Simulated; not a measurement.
## Molecular dynamics of F₃GeHO

Input:

```yaml
crystal:
  periodic: [false, false, false]
  atoms:
    - { symbol: Ge, position_ang: [-0.034148, 0.022061, -0.040461] }
    - { symbol: F, position_ang: [-0.058746, -0.010465, 1.793197] }
    - { symbol: F, position_ang: [1.590541, 0.027631, -0.588141] }
    - { symbol: O, position_ang: [-0.837646, 1.40789, -0.646092] }
    - { symbol: H, position_ang: [-0.852715, 2.078022, 0.039392] }
    - { symbol: F, position_ang: [-0.726926, -1.473155, -0.546655] }
basis:
  gaussian: { orbitals: def2-SVP }
hamiltonian:
  xc: pbe
md:
  timestep: 0.5
  n_steps: 150
  ensemble: nvt_langevin
  temperature: 300.0
  initial_velocities: maxwell_boltzmann
  seed: 628546
  friction: 0.001
  masses: [{ species: H, mass: 3.016 }]
```

Run as:

```bash
$ dft run input.yaml --threads 1 --pin off --max-ram 2048MiB --backend cpu --events-out ev --progress --plain --runs-dir out
```

It goes on from the last frame of an earlier run, with new velocities.

Output, in part (one step line in 6, the closing report, with atoms numbered from 0):

```
md step     0: t =     0.00 fs  T =   250.0 K  F+E_penalty+E_count = -66701.98050568 eV  E_kin = 0.193890 eV  (26 SCF iters)
md step     6: t =     3.00 fs  T =   337.5 K  F+E_penalty+E_count = -66702.04739676 eV  E_kin = 0.261722 eV  (26 SCF iters)
md step    12: t =     6.00 fs  T =   372.6 K  F+E_penalty+E_count = -66702.06583091 eV  E_kin = 0.288961 eV  (26 SCF iters)
md step    18: t =     9.00 fs  T =   343.7 K  F+E_penalty+E_count = -66702.06329979 eV  E_kin = 0.266554 eV  (27 SCF iters)
md step    24: t =    12.00 fs  T =   285.3 K  F+E_penalty+E_count = -66702.02041964 eV  E_kin = 0.221236 eV  (28 SCF iters)
md step    30: t =    15.00 fs  T =   202.0 K  F+E_penalty+E_count = -66701.95764739 eV  E_kin = 0.156650 eV  (28 SCF iters)
md step    36: t =    18.00 fs  T =   181.3 K  F+E_penalty+E_count = -66701.94252555 eV  E_kin = 0.140578 eV  (28 SCF iters)
md step    42: t =    21.00 fs  T =   198.7 K  F+E_penalty+E_count = -66701.95215366 eV  E_kin = 0.154125 eV  (28 SCF iters)
md step    48: t =    24.00 fs  T =   282.0 K  F+E_penalty+E_count = -66702.02699034 eV  E_kin = 0.218691 eV  (26 SCF iters)
md step    54: t =    27.00 fs  T =   345.6 K  F+E_penalty+E_count = -66702.08322722 eV  E_kin = 0.268038 eV  (26 SCF iters)
md step    60: t =    30.00 fs  T =   355.9 K  F+E_penalty+E_count = -66702.08788343 eV  E_kin = 0.276016 eV  (26 SCF iters)
md step    66: t =    33.00 fs  T =   297.1 K  F+E_penalty+E_count = -66702.03843911 eV  E_kin = 0.230393 eV  (25 SCF iters)
md step    72: t =    36.00 fs  T =   174.1 K  F+E_penalty+E_count = -66701.93782431 eV  E_kin = 0.135019 eV  (25 SCF iters)
md step    78: t =    39.00 fs  T =   126.1 K  F+E_penalty+E_count = -66701.89003492 eV  E_kin = 0.097787 eV  (27 SCF iters)
md step    84: t =    42.00 fs  T =    88.3 K  F+E_penalty+E_count = -66701.86939923 eV  E_kin = 0.068521 eV  (27 SCF iters)
md step    90: t =    45.00 fs  T =   184.5 K  F+E_penalty+E_count = -66701.93712564 eV  E_kin = 0.143129 eV  (25 SCF iters)
md step    96: t =    48.00 fs  T =   294.6 K  F+E_penalty+E_count = -66702.01865203 eV  E_kin = 0.228498 eV  (25 SCF iters)
md step   102: t =    51.00 fs  T =   356.2 K  F+E_penalty+E_count = -66702.06991797 eV  E_kin = 0.276220 eV  (26 SCF iters)
md step   108: t =    54.00 fs  T =   390.6 K  F+E_penalty+E_count = -66702.10631638 eV  E_kin = 0.302965 eV  (26 SCF iters)
md step   114: t =    57.00 fs  T =   315.6 K  F+E_penalty+E_count = -66702.04104429 eV  E_kin = 0.244741 eV  (26 SCF iters)
md step   120: t =    60.00 fs  T =   227.3 K  F+E_penalty+E_count = -66701.96536438 eV  E_kin = 0.176273 eV  (27 SCF iters)
md step   126: t =    63.00 fs  T =   135.2 K  F+E_penalty+E_count = -66701.89490046 eV  E_kin = 0.104861 eV  (28 SCF iters)
md step   132: t =    66.00 fs  T =   132.7 K  F+E_penalty+E_count = -66701.89070672 eV  E_kin = 0.102900 eV  (23 SCF iters)
md step   138: t =    69.00 fs  T =   267.8 K  F+E_penalty+E_count = -66701.98173727 eV  E_kin = 0.207663 eV  (27 SCF iters)
md step   144: t =    72.00 fs  T =   383.3 K  F+E_penalty+E_count = -66702.05064147 eV  E_kin = 0.297263 eV  (26 SCF iters)
md step   150: t =    75.00 fs  T =   510.5 K  F+E_penalty+E_count = -66702.12137646 eV  E_kin = 0.395953 eV  (27 SCF iters)
Total energy: -66702.12140420 eV, -2451.2577492824 hartree
Atom 0 at    -0.028044     0.031189    -0.025581 Å, force     0.558973    -0.175244    -0.107669 eV/Å
Atom 1 at     0.028390    -0.287290     1.687886 Å, force    -0.205767     0.216812    -0.316453 eV/Å
Atom 2 at     1.632697     0.017804    -0.537594 Å, force    -0.292489     0.077094     0.049315 eV/Å
Atom 3 at    -0.865680     1.496702    -0.528552 Å, force     0.242259    -0.248004     0.130273 eV/Å
Atom 4 at    -1.188722     1.927851     0.278143 Å, force    -0.228616     0.406875     0.259241 eV/Å
Atom 5 at    -0.795287    -1.284267    -0.824535 Å, force    -0.074359    -0.277532    -0.014707 eV/Å
Dipole moment:    -0.253241     0.383066     0.236576 e Å
```

All steps were run. The mean temperature of the second half is 15 % below the set value. A run of 0.075 ps of so small a system gives no equilibrium averages.

The same pairs are bonded in the first frame and the last. Pairs count as bonded within 1.25 times the sum of covalent radii (0.12 Å more for H–H).

Last frame:

```xyz
6
Properties=species:S:1:pos:R:3
Ge -0.028 0.031 -0.026
F 0.028 -0.287 1.688
F 1.633 0.018 -0.538
O -0.866 1.497 -0.529
H -1.189 1.928 0.278
F -0.795 -1.284 -0.825
```

The run took 6 min on 1 thread of Arm Neoverse V1, on a shared host, peak memory 0.12 GiB.
